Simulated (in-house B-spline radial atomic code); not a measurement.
Ionisation energies along the 23-electron series, configuration 1s2 2s2 2p6 3s2 3p6 3d3/2(4) 3d5/2(1), as differences of self-consistent energies. Dirac energy differences include first-order Breit, QED and recoil terms. NIST's values go from ground level to ground level; the uncertainty of those that are theory runs from under 0.1 % in few-electron ions to several per cent in heavy many-electron ones. Computed with a radial B-spline atomic code at the basis-set limit: Dirac-Hartree-Fock, jj configuration that fills j = l - 1/2 first, finite nuclei.

For ions that NIST doesn't list, the configuration is carried over from the isoelectronic series.

A number in brackets counts the electrons of a j subshell.

| ion | configuration after | ionisation energy (eV) | IE/(q+1)² (eV) | -ε less Coulomb ΔSCF (eV) | Breit and QED recoil part (eV) | tabulated value (eV) | tabulated kind | computed minus tabulated (eV) |
| --- | --- | --- | --- | --- | --- | --- | --- | --- |
| Db82+ | [Ar] 3d3/2(4) | 11441.9 | 1.6609 | 2.5268 | -8.3974 | 11440 | tabulated theory | 2 |
| Sg83+ | [Ar] 3d3/2(4) | 11708.5 | 1.6594 | 2.5225 | -8.711 | 11710 | tabulated theory | -2 |
| Bh84+ | [Ar] 3d3/2(4) | 11978.1 | 1.6579 | 2.518 | -9.0323 | 11980 | tabulated theory | -2 |
| Hs85+ | [Ar] 3d3/2(4) | 12250.9 | 1.6564 | 2.5133 | -9.3615 | 12250 | tabulated theory | 1 |
| Mt86+ | [Ar] 3d3/2(4) | 12526.7 | 1.655 | 2.5085 | -9.6987 | 12530 | tabulated theory | -3 |
| Ds87+ | [Ar] 3d3/2(4) | 12805.7 | 1.6536 | 2.5035 | -10.044 | 12810 | tabulated theory | -4 |
| Rg88+ | [Ar] 3d3/2(4) | 13087.7 | 1.6523 | 2.4983 | -10.396 | - | - | - |
| Cn89+ | [Ar] 3d3/2(4) | 13372.9 | 1.651 | 2.493 | -10.756 | - | - | - |
| Fl91+ | [Ar] 3d3/2(4) | ? | ? | ? | ? | - | - | - |
| Mc92+ | [Ar] 3d3/2(4) | ? | ? | ? | ? | - | - | - |
| Lv93+ | [Ar] 3d3/2(4) | ? | ? | ? | ? | - | - | - |
| Ts94+ | [Ar] 3d3/2(4) | 14845.3 | 1.6449 | 2.463 | -12.665 | - | - | - |
| Og95+ | [Ar] 3d3/2(4) | 15149.1 | 1.6438 | 2.4563 | -13.067 | - | - | - |

(1) Fill in the row of Fl91+.

(2) Fill in the row of Mc92+.

(3) Fill in the row of Lv93+.

Results:

(1) ionisation energy (eV): 13952.5; IE/(q+1)² (eV): 1.6485; -ε less Coulomb ΔSCF (eV): 2.4816; Breit and QED recoil part (eV): -11.498.

(2) ionisation energy (eV): 14247.0; IE/(q+1)² (eV): 1.6472; -ε less Coulomb ΔSCF (eV): 2.4756; Breit and QED recoil part (eV): -11.88.

(3) ionisation energy (eV): 14544.6; IE/(q+1)² (eV): 1.6461; -ε less Coulomb ΔSCF (eV): 2.4694; Breit and QED recoil part (eV): -12.269.

Timing: 26 timed runs behind this needed 0.17 to 0.53 s of wall time each (median 0.27 s), on one thread (processor not recorded).
